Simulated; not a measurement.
An input meant for C₂H₁₀AlB⁺, that is AlMe2(k2-BH4) with one electron fewer (charge 1, doublet).

```yaml
crystal:
  periodic: [false, false, false]
  atoms:
    - {symbol: Al, position_ang: [0.226353, -0.198429, 0.161529]}
    - {symbol: C, position_ang: [-0.558697, -1.107378, 3.639521]}
    - {symbol: H, position_ang: [-0.631575, -3.177452, 3.890303]}
    - {symbol: H, position_ang: [-2.386013, -0.336899, 4.274874]}
    - {symbol: H, position_ang: [0.903085, -0.415192, 4.957783]}
    - {symbol: C, position_ang: [3.226345, -1.144159, -1.747554]}
    - {symbol: H, position_ang: [3.158474, -0.485623, -3.722039]}
    - {symbol: H, position_ang: [3.495505, -3.212659, -1.783388]}
    - {symbol: H, position_ang: [4.953551, -0.349476, -0.886883]}
    - {symbol: B, position_ang: [-2.553338, 2.149716, -1.811260]}
    - {symbol: H, position_ang: [-4.455741, 2.815886, -0.737954]}
    - {symbol: H, position_ang: [-2.179757, 2.777832, -3.974827]}
    - {symbol: H, position_ang: [-2.518975, -0.274139, -1.757939]}
    - {symbol: H, position_ang: [-0.679180, 2.957971, -0.502166]}
basis:
  gaussian: {orbitals: "6-31G*", final_grid: {core_spheres: 20, valence_spheres: 16, degree: 47}}
total_charge: 1
magnetization: {spin_polarized: true, initial_magnetization: 1}
hamiltonian: {xc: {name: SVWN5}}
output: {forces: true}
```

```sh
$ dft run in.yaml --threads 4 --pin off --events-out ev --progress --plain --max-ram 3916MiB
```

Output, abridged:

```
Functional definition: SVWN5
1135 factors; their error is unknown
mean field evaluation 1: about -9348.5958 eV, gradient 8.4e1 eV
mean field evaluation 2: about -8779.2009 eV, gradient 1.3e2 eV
mean field evaluation 4: about -8895.5941 eV, gradient 1.2e2 eV
mean field evaluation 8: about -9401.9795 eV, gradient 1.4e0 eV
mean field evaluation 16: about -9402.3524 eV, gradient 8.1e-3 eV
mean field evaluation 32: about -9398.8112 eV, gradient 2.0e1 eV
mean field evaluation 64: about -9402.3929 eV, gradient 5.3e-1 eV
mean field evaluation 96: about -9395.3757 eV, gradient 1.7e1 eV
mean field evaluation 128: about -9402.3819 eV, gradient 4.7e-1 eV
mean field evaluation 160: about -9401.4926 eV, gradient 1.8e0 eV
mean field evaluation 192: about -9402.4091 eV, gradient 2.5e-2 eV
mean field evaluation 224: about -9401.7632 eV, gradient 3.8e0 eV
mean field evaluation 256: about -9401.9237 eV, gradient 2.8e0 eV
mean field evaluation 288: about -9401.3290 eV, gradient 2.6e0 eV
mean field evaluation 320: about -9402.3057 eV, gradient 3.2e-1 eV
mean field -9402.41794598 eV, -345.5324863268 hartree, gradient 3.3e-6 eV, S^2 2.146654; 22 other end points of the search recorded, 0 dependent functions left out
reference -9402.41800345 eV, -345.5324884389 hartree; 20, 19 occupied and 64, 65 virtual orbitals, 1135 factors
Total energy: -9402.41800345 eV, -345.5324884389 hartree
Atom 0 at     0.226353    -0.198429     0.161529 Å, force    -0.200268     0.376534    -0.140874 eV/Å
Atom 1 at    -0.558697    -1.107378     3.639521 Å, force    -0.565541    -0.850925     3.010794 eV/Å
Atom 2 at    -0.631575    -3.177452     3.890303 Å, force     0.106830     2.886521    -0.452859 eV/Å
Atom 3 at    -2.386013    -0.336899     4.274874 Å, force     2.548862    -1.039638    -0.982739 eV/Å
Atom 4 at     0.903085    -0.415192     4.957783 Å, force    -1.995777    -0.912047    -1.916935 eV/Å
Atom 5 at     3.226345    -1.144159    -1.747554 Å, force     2.635666    -0.858333    -1.529080 eV/Å
Atom 6 at     3.158474    -0.485623    -3.722039 Å, force     0.003515    -0.885810     2.784055 eV/Å
Atom 7 at     3.495505    -3.212659    -1.783388 Å, force    -0.467632     2.886031     0.088504 eV/Å
Atom 8 at     4.953551    -0.349476    -0.886883 Å, force    -2.466346    -1.053562    -1.135400 eV/Å
Atom 9 at    -2.553338     2.149716    -1.811260 Å, force     0.970814     0.739310    -0.421821 eV/Å
Atom 10 at    -4.455741     2.815886    -0.737954 Å, force     1.088860    -0.549651    -0.589685 eV/Å
Atom 11 at    -2.179757     2.777832    -3.974827 Å, force    -0.403690    -0.593344     1.914709 eV/Å
Atom 12 at    -2.518975    -0.274139    -1.757939 Å, force     0.021476     0.955213     0.170665 eV/Å
Atom 13 at    -0.679180     2.957971    -0.502166 Å, force    -1.276770    -1.100299    -0.799334 eV/Å
Dipole moment:    -0.360295     0.038581    -0.118674 e Å
```

Task: What is wrong with this run?

Result: The coordinates are in bohr but typed as ångström. The calculation finished and met its thresholds. The result belongs to that input, not to the species as meant. The charge 1 doublet is spin-contaminated (final ⟨S²⟩ up to 2.15, 0.75 for a pure state).

Cost: the run behind this (14 atoms in its input) took 13 s of wall time on 4 threads of Arm Neoverse V2. The host was shared with other jobs. The program was a development build.
